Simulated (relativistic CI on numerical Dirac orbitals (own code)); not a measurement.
Calculated at this level of theory: Dirac-Coulomb-Breit CI, KLI orbitals optimised for each configuration, model QED, unscaled Slater integrals (own radial code, finite nucleus).

Configuration list (outside the closed core 1s2): 2s2 2p5, 2s 2p6, 2s2 2p4 3s, 2s2 2p4 3p, 2s2 2p4 3d, 2p6 3s, 2s 2p5 3s, 2p6 3p, 2p6 3d, 2s2 2p4 4s, 2s 2p5 3p, 2s2 2p4 4p, 2s2 2p3 3s2, 2s2 2p4 4d, 2s2 2p4 4f, 2s 2p5 3d, 2s2 2p3 3s 3p, 2s2 2p4 5s, 2s2 2p3 3s 3d, 2s2 2p4 5p, 2s2 2p3 3p2, 2s2 2p4 5d, 2s2 2p4 5f, 2s2 2p4 5g, 2s2 2p3 3p 3d, 2s2 2p3 3d2, 2s 2p4 3s2, 2s 2p5 4s, 2s 2p5 4p, 2s 2p4 3s 3p, 2s 2p5 4d, 2s 2p5 4f, 2s 2p4 3s 3d, 2s 2p4 3p2, 2s 2p4 3p 3d, 2s 2p5 5s. Levels of other configurations are missing.

At this charge energies of transitions that change n are usually good to better than 1 %, and those within a shell (Δn = 0) to a few per cent.

Outline of the computed level scheme of Ds CII. Lowest level of each configuration: 2s2 2p5 2P°_3/2 at 0.0 eV; 2s 2p6 2S_1/2 at 10851.8 eV; 2s2 2p4 3s 4P_5/2 at 17936.7 eV; 2s2 2p4 3p 2D°_5/2 at 18190.9 eV; 2s2 2p4 3d 2F_7/2 at 21287.7 eV; 2s2 2p4 4s 4P_5/2 at 27249.3 eV; 2s2 2p4 4p 2D°_5/2 at 27350.4 eV; 2s2 2p4 4d 2F_7/2 at 28609.4 eV.

Some strong electric-dipole decays among the lowest 45 levels: 2s2 2p4 3d 2P_3/2 → 2s2 2p5 2P°_3/2 (1.0e+16 s⁻¹); 2s2 2p4 3d 2D_5/2 → 2s2 2p5 2P°_3/2 (9.5e+15 s⁻¹); 2s2 2p4 3d 2D_5/2 → 2s2 2p5 2P°_3/2 (4.6e+15 s⁻¹); 2s2 2p4 3d 2P_1/2 → 2s2 2p5 2P°_3/2 (3.8e+15 s⁻¹); 2s2 2p4 3d 4P_1/2 → 2s2 2p5 2P°_3/2 (2.3e+15 s⁻¹); 2s2 2p4 3s 2P_3/2 → 2s2 2p5 2P°_3/2 (1.9e+15 s⁻¹); 2s 2p6 2S_1/2 → 2s2 2p5 2P°_3/2 (1.5e+15 s⁻¹); 2s2 2p4 3s 2P_1/2 → 2s2 2p5 2P°_1/2 (1.3e+15 s⁻¹).

LS names give the leading component of a level, which can be under half, so a name can repeat, a term be missing and a line seem to break the LS rules.

Time and hardware: the run behind this took 2.4 s on one thread (processor not recorded).
